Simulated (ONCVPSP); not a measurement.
# PBE ONCV dataset for Fe (Z = 26), scalar-relativistic all-electron reference.

ONCVPSP 4.0.1 was run on this input:

```
# ATOM AND REFERENCE CONFIGURATION
# atsym  z   nc   nv     iexc    psfile
  Fe 26.00    3    5        4      upf
#
#   n    l    f
    1    0    2.00
    2    0    2.00
    2    1    6.00
    3    0    2.00
    3    1    6.00
    3    2    6.00
    4    0    1.00
    4    1    1.00
#
# PSEUDOPOTENTIAL AND OPTIMIZATION
# lmax
    2
#
#   l,   rc,      ep,       ncon, nbas, qcut
    0    1.25    0.00    4    9   12.10
    1    1.30    0.00    4    9   12.30
    2    0.90    0.00    4    8   11.90
#
# LOCAL POTENTIAL
# lloc, lpopt,  rc(5),   dvloc0
    4    5    0.85    0.00
#
# VANDERBILT-KLEINMAN-BYLANDER PROJECTORs
# l, nproj, debl
    0    2    0.90
    1    2    0.70
    2    2    0.70
#
# MODEL CORE CHARGE
# icmod, fcfact, rcfact
    3    3.50    1.45
#
# LOG DERIVATIVE ANALYSIS
# epsh1, epsh2, depsh
   -5.00    5.00    0.04
#
# OUTPUT GRID
# rlmax, drl
    6.00    0.01
#
# TEST CONFIGURATIONS
# ncnf
    4
# nvcnf
#   n    l    f
    5
    3    0    2.00
    3    1    6.00
    3    2    6.00
    4    0    2.00
    4    1    0.00
#
    5
    3    0    2.00
    3    1    6.00
    3    2    6.00
    4    0    1.00
    4    1    0.00
#
    5
    3    0    2.00
    3    1    6.00
    3    2    6.00
    4    0    0.00
    4    1    0.00
#
    5
    3    0    2.00
    3    1    6.00
    3    2    4.00
    4    0    0.00
    4    1    0.00
#
```

Command:

```bash
oncvpsp.x < Fe.dat > Fe.out
```

Resulting log (shortened: citation, most of the input echo, consistency checks and plot data are left out):

```
ONCVPSP  (Optimized Norm-Conservinng Vanderbilt PSeudopotential)
scalar-relativistic version 4.0.1

#   n    l    f        energy (Ha)
    1    0    2.00    -2.5727004E+02
    2    0    2.00    -3.0185169E+01
    2    1    6.00    -2.5728690E+01
    3    0    2.00    -3.5190747E+00
    3    1    6.00    -2.2706901E+00
    3    2    6.00    -3.3769654E-01
    4    0    1.00    -2.3373678E-01
    4    1    1.00    -7.7931599E-02

Reference configufation results
  iterations    34
  all-electron total energy (Ha)   -1.27229889D+03

Begin loop to  construct optimized pseudo wave functions
and semi-local pseudopoentials for all angular momenta

Calculating optimized projector #   1

 for l=   0

    Fraction of norm inside rc  0.915183
    Optimizing pswf for qcut=  12.10 a_B^-1,  ecut=  73.19 Ha
    Residual kinetic energy error=  1.62D-08 Ha

    Energy error per electron        Cutoff
         Ha          eV             Ha
         0.01000     0.27211       33.02
         0.00100     0.02721       43.38
         0.00010     0.00272       51.82
         0.00001     0.00027       58.74

Calculating optimized projector #   2

 for l=   0

    Fraction of norm inside rc  0.035882
    Optimizing pswf for qcut=  12.10 a_B^-1,  ecut=  73.19 Ha
    Residual kinetic energy error=  8.61D-09 Ha

    Energy error per electron        Cutoff
         Ha          eV             Ha
         0.01000     0.27211       21.61
         0.00100     0.02721       36.01
         0.00010     0.00272       46.65
         0.00001     0.00027       55.40

Calculating optimized projector #   1

 for l=   1

    Fraction of norm inside rc  0.894005
    Optimizing pswf for qcut=  12.31 a_B^-1,  ecut=  75.74 Ha
    Residual kinetic energy error=  2.36D-09 Ha

    Energy error per electron        Cutoff
         Ha          eV             Ha
         0.01000     0.27211       27.28
         0.00100     0.02721       35.76
         0.00010     0.00272       43.52
         0.00001     0.00027       50.84

Calculating optimized projector #   2

 for l=   1

    Fraction of norm inside rc  0.016877
    Optimizing pswf for qcut=  12.31 a_B^-1,  ecut=  75.74 Ha
    Residual kinetic energy error=  2.97D-10 Ha

    Energy error per electron        Cutoff
         Ha          eV             Ha
         0.01000     0.27211       15.39
         0.00100     0.02721       24.64
         0.00010     0.00272       32.67
         0.00001     0.00027       40.15

   Wellstate for l =  2  n =  4
     eigenvalue =   0.3623
     asymptotic potential =   0.8623
     half-point radius =  5.3952

Calculating optimized projector #   1

 for l=   2

    Fraction of norm inside rc  0.448366
    Optimizing pswf for qcut=  11.89 a_B^-1,  ecut=  70.68 Ha
    Residual kinetic energy error=  4.99D-03 Ha

    Energy error per electron        Cutoff
         Ha          eV             Ha
         0.01000     0.27211       65.40
         0.00100     0.02721      178.67
         0.00010     0.00272      292.20
         0.00001     0.00027      387.80

Calculating optimized projector #   2

 for l=   2

    Fraction of norm inside rc  0.051839
    Optimizing pswf for qcut=  11.89 a_B^-1,  ecut=  70.68 Ha
    Residual kinetic energy error=  7.09D-04 Ha

    Energy error per electron        Cutoff
         Ha          eV             Ha
         0.01000     0.27211       52.42
         0.00100     0.02721       68.22
         0.00010     0.00272      120.20
         0.00001     0.00027      357.94

Construct Vanderbilt / Kleinmman-Bylander projectors

B matrix Hermiticity error, ll=   0
   1   2    3.1873E-04

  Orthonormal projector coefficients  1.8726E+01  2.5612E+00

B matrix Hermiticity error, ll=   1
   1   2    1.2900E-04

  Orthonormal projector coefficients  6.2950E+00  9.9561E-01

B matrix Hermiticity error, ll=   2
   1   2    5.4822E-05

  Orthonormal projector coefficients -6.2336E+01 -7.4825E+00

Model core correction analysis
  based on d2Exc/dn_idn_j

d2excae - all-electron derivatives

   -4.305755D-02   -3.980116D-02   -2.858399D-02   -2.208739D-03
   -8.978515D-04
   -3.980142D-02   -3.803039D-02   -2.824693D-02   -2.662104D-03
   -1.003900D-03
   -2.858446D-02   -2.824719D-02   -2.601425D-02   -7.732725D-03
   -3.310875D-03
   -2.208398D-03   -2.661489D-03   -7.731061D-03   -3.292065D-02
   -2.512617D-02
   -8.978119D-04   -1.003759D-03   -3.309176D-03   -2.511863D-02
   -2.926909D-02

d2excps - pseudofunction derivatives with no core correction

   -4.407253D-02   -4.111279D-02   -3.156010D-02   -2.347100D-03
   -9.696782D-04
   -4.111296D-02   -3.915200D-02   -3.113119D-02   -2.776841D-03
   -1.053942D-03
   -3.156055D-02   -3.113140D-02   -2.793464D-02   -7.904868D-03
   -3.399214D-03
   -2.346645D-03   -2.776228D-03   -7.903210D-03   -3.293241D-02
   -2.513106D-02
   -9.696371D-04   -1.053802D-03   -3.397519D-03   -2.512352D-02
   -2.927100D-02

rms 2nd derivative error    1.325497E-03

rmatch, rhocmatch    0.4095   45.4956

Teter function model core charge with specified parameters

d2excps - pseudofunction derivatives with core correction

   -4.011185D-02   -3.826533D-02   -2.985111D-02   -2.035865D-03
   -8.575430D-04
   -3.826544D-02   -3.694438D-02   -2.964248D-02   -2.550802D-03
   -9.670915D-04
   -2.985140D-02   -2.964269D-02   -2.678794D-02   -7.770501D-03
   -3.342074D-03
   -2.035504D-03   -2.550180D-03   -7.768840D-03   -3.290916D-02
   -2.512260D-02
   -8.574955D-04   -9.669484D-04   -3.340377D-03   -2.511506D-02
   -2.926774D-02

rms 2nd derivative error    9.460314E-04

Pseudoatom total energy -123.638083

Diagnostic tests using Vanderbilt-Kleinman-Bylander pseudopotentials
  1 or more projectors used as specified by nproj input data

   l    rcore       rmatch      e in        delta e   norm test  slope test

   0   1.2532997   1.2913526  -3.5190747   0.0000025   1.0001771   1.0001730
   0   1.2532997   1.2913526  -0.2337368   0.0000066   1.0000562   1.0000465

   1   1.3068953   1.3465755  -2.2706901   0.0000000   1.0001506   1.0001628
   1   1.3068953   1.3465755  -0.0779316   0.0000036   1.0000732   1.0000602

   2   0.9019158   0.9292999  -0.3376965   0.0000214   1.0001198   1.0001004
   2   0.9019158   0.9292999   0.3623035   0.0000086   1.0002733   1.0002733

 Testing for bound ghosts
   n   l    E NL Schr. Eq   E Basis Diag.   E Cutoff

   1   0       -3.519072       -3.519067    222.85
   2   0       -0.233730       -0.050575    222.85

   2   1       -2.270690       -2.270662    231.96
   3   1       -0.077928        0.205344    231.96

   3   2       -0.337675       -0.287871    422.52

 Testing for highly-localized positive-energy ghosts
       l    <radius>/rc     E Basis Diag.   E Cutoff

Test configuration 0

   n   l     f        eae           eps        diff
   1   0  2.0000 -257.27004043
   2   0  2.0000  -30.18516939
   2   1  6.0000  -25.72869048
   3   0  2.0000   -3.51907474   -3.51907229    2.45D-06
   3   1  6.0000   -2.27069011   -2.27069006    4.76D-08
   3   2  6.0000   -0.33769654   -0.33767510    2.14D-05
   4   0  1.0000   -0.23373678   -0.23373020    6.57D-06
   4   1  1.0000   -0.07793160   -0.07792804    3.56D-06

    Total energies and differences
      AE_ref= -1.27229889D+03  AE_tst= -1.27229889D+03  dif=  0.00D+00
      PS_ref= -1.23638083D+02  PS_tst= -1.23638083D+02  dif=  2.98D-13
      PSP excitation error= -2.98D-13

Test configuration 1

   n   l     f        eae           eps        diff
   1   0  2.0000 -257.20572988
   2   0  2.0000  -30.12438750
   2   1  6.0000  -25.66770032
   3   0  2.0000   -3.45509099   -3.45512084   -2.99D-05
   3   1  6.0000   -2.20653441   -2.20658116   -4.67D-05
   3   2  6.0000   -0.27580115   -0.27573952    6.16D-05
   4   0  2.0000   -0.19448241   -0.19448451   -2.10D-06

    Total energies and differences
      AE_ref= -1.27229889D+03  AE_tst= -1.27244976D+03  dif= -1.51D-01
      PS_ref= -1.23638083D+02  PS_tst= -1.23788963D+02  dif= -1.51D-01
      PSP excitation error=  1.45D-05

Test configuration 2

   n   l     f        eae           eps        diff
   1   0  2.0000 -257.52143923
   2   0  2.0000  -30.43309633
   2   1  6.0000  -25.97699549
   3   0  2.0000   -3.76841372   -3.76833629    7.74D-05
   3   1  6.0000   -2.52035344   -2.52026617    8.73D-05
   3   2  6.0000   -0.58637748   -0.58638308   -5.60D-06
   4   0  1.0000   -0.45307640   -0.45305459    2.18D-05

    Total energies and differences
      AE_ref= -1.27229889D+03  AE_tst= -1.27212896D+03  dif=  1.70D-01
      PS_ref= -1.23638083D+02  PS_tst= -1.23468140D+02  dif=  1.70D-01
      PSP excitation error= -9.82D-06

Test configuration 3

   n   l     f        eae           eps        diff
   1   0  2.0000 -257.89188151
   2   0  2.0000  -30.79313517
   2   1  6.0000  -26.33789794
   3   0  2.0000   -4.13325749   -4.13308529    1.72D-04
   3   1  6.0000   -2.88533696   -2.88509567    2.41D-04
   3   2  6.0000   -0.94508788   -0.94520778   -1.20D-04

    Total energies and differences
      AE_ref= -1.27229889D+03  AE_tst= -1.27153351D+03  dif=  7.65D-01
      PS_ref= -1.23638083D+02  PS_tst= -1.22872680D+02  dif=  7.65D-01
      PSP excitation error= -2.00D-05

Test configuration 4

psatom: WARNING lschvkbb convergence error n,l,iter=   3   1   3
ea(ii),et,emin,emax -7.792804E-02 -8.572085E-02 -8.572085E-02 -8.572085E-02
run_config: WARNING for fully non-local PS atom, stg. 1
 WARNING no output for configuration 5
```

The run took about 8.3 s on one core of a shared server CPU.
